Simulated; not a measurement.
Results of a calculation; reference values are marked as such.
Correlation energies from several functionals, in hartree. Species: Ac2+ [Rn] 7s1; Cl2+ [Ne] 3s2 3p3; Rn3+ [Hg] 6p3; Ne3+ [He] 2s2 2p3. Code: a radial shooting solver on a logarithmic mesh with Libxc functionals. Model: non-relativistic Kohn-Sham, exchange-only LDA, spin-polarised, spherical densities, point nucleus. Every spin shell is full or empty, so the densities are truly spherical. Functionals are evaluated on that one density, not self-consistently.

functional     Ac2+      Cl2+     Rn3+      Ne3+
PW92        -9.2103   -1.1941  -8.8231  -0.50939
VWN5        -9.2467   -1.2003  -8.8590  -0.51233
PZ          -9.2214   -1.1880  -8.8298  -0.50047
Wigner      -4.6885  -0.70529  -4.4458  -0.28101
Chachiyo    -9.1142   -1.1702  -8.7290  -0.49270
PBE         -5.4351  -0.55242  -5.1931  -0.19843
PBEsol      -6.0795  -0.64979  -5.8103  -0.24054
LYP         -4.7565  -0.60564  -4.5509  -0.22665
P86         -6.1128  -0.62974  -5.8359  -0.22150
PW91        -5.8314  -0.61094  -5.5750  -0.22456
AM05        -8.6931   -1.0824  -8.3282  -0.45550
TPSS        -5.4307  -0.55847  -5.1885  -0.20392
SCAN        -5.4758  -0.55253  -5.2230  -0.20095
r2SCAN      -5.4964  -0.55789  -5.2417  -0.20240
Tao-Mo      -5.3182  -0.50635  -5.0802  -0.17191

Cost: 4 timed runs behind this took 0.12 to 0.43 s of wall time each, on one thread (processor not recorded).
